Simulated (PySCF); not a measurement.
In(H)2(F)(AsH3) (AsFH₅In), SMILES [AsH3].[F][InH2] (of its parts, which are bonded in the computed structure), neutral, multiplicity 1.

The structure is a stationary point at B3LYP-D3(BJ)/def2-SVP. The structure was generated by enumeration; whether it is a known compound was not checked. The def2 effective core potentials stand for the cores of In; spin–orbit coupling is left out.

Computed with B3LYP-D3(BJ)/def2-SVP run with PySCF.

Frequencies are harmonic and unscaled.

Estimate the vibrational spectrum. (The exact figures need the calculation; the answer reports its results.)


```
mode  ν (cm⁻¹)  IR (km/mol)  Raman (Å⁴/amu)  depolarisation  moving atoms (share of kinetic energy)
----  --------  -----------  --------------  --------------  --------------------------------------
1           96          7.1             0.7            0.73                         F 61 %, As 32 %
2          101         28.7             0.7            0.36                In 40 %, As 35 %, F 20 %
3          137          0.3             0.1            0.75                                  H 94 %
4          207          0.0             5.2            0.75                                  H 99 %
5          308          0.5             1.5            0.74                                  H 92 %
6          316          0.0            13.9            0.75                                  H 95 %
7          412         50.1            19.2            0.75                                  H 91 %
8          537        117.7             8.9            0.16                 F 62 %, H 24 %, In 14 %
9          552        247.8            11.2            0.58                                  H 92 %
10         587         47.7            16.9            0.72                          H 80 %, F 19 %
11         917         93.8            12.1            0.75                                  H 96 %
12        1009         12.2            36.3            0.75                                  H 99 %
13        1014         13.0            43.4            0.75                                  H 99 %
14        1797         50.6           332.2            0.14                                 H 100 %
15        1808        254.7            67.7            0.75                                  H 99 %
16        2205        136.2           388.1            0.22                                  H 99 %
17        2267         36.7           189.6            0.21                                  H 99 %
18        2280         41.4           145.1            0.75                                  H 99 %
```
